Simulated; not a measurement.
Coupled-cluster diagnostics for the cluster CuB6⁻.

Geometry of the singlet (PBE-D4/def2-SVPD):

```xyz
7

Cu   -0.2970   -1.8802    0.3816
B    -0.3841    0.0899   -0.9976
B     0.4116    1.4765    0.4710
B    -0.5827    0.0694    0.8434
B     1.1058    0.0096    0.3616
B    -1.0966    1.2650   -0.1270
B     0.8430   -1.0302   -0.9329
```

Correlated methods freeze 15 core orbitals. Another isomer (singlet) lies 1.38 eV lower at PBE0-D4/def2-TZVPD; other spin states weren't run for this one.

Q: Estimate the CCSD(T) correlation energy, the shares of MP2 and (T), T1 and the reference's ⟨S²⟩ for: charge -1, singlet, own geometry in def2-TZVPD; and the rough time on 4 threads of Intel Xeon Platinum 8259CL on a shared host.

A: 
```
                           state       basis  correlation (eV)  MP2 share (%)  (T) share (%)     T1  ⟨S²⟩ (pure)  wall time                  remarks
charge -1, singlet, own geometry  def2-TZVPD           -30.588           99.6            7.7  0.042  0.00 (0.00)     18 min  restricted SCF unstable
```
Customary marks for T1 are 0.02 (closed shells), 0.045 (open shells) and about 0.05 (3d metals). T1 exceeds 0.02 in 1 of 1 rows and 0.045 in 0; the higher it lies, the less the single-reference result can be trusted.
